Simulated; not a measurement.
The gradient vanishes at this geometry of Be2H4, here in pieces BeH2 + BeH2 (point group D2h).

```xyz
6

Be    -0.6730     0.0000    -1.9992
Be     0.6730     0.0000     1.9992
H     -0.6684     1.3433    -1.9858
H     -0.6684    -1.3433    -1.9858
H      0.6684     1.3433     1.9858
H      0.6684    -1.3433     1.9858
```
Charge 0, spin multiplicity 1.

Task: Is this stationary point a minimum or a saddle point for PBE-D3(BJ)/def2-TZVP, restricted? Give the evidence from the Hessian.

Result: Saddle of order 2, 149i, 70i cm⁻¹. Modes (cm⁻¹): 149i, 70i, 21, 22, 674, 690, 713, 722, 1968, 1968, 2182, 2188. The lowest imaginary mode moves mainly H4, H3, H6, H5. Stepping along it and relaxing lowers the energy by 157.1 kJ/mol: the atoms rearrange to a network that is planar, 6 bonds (2 Be with 3 neighbours, 2 H with 2 neighbours), and the point group is then D2h (minimum). The finite-difference Hessian keeps the D3 coordination weights fixed.
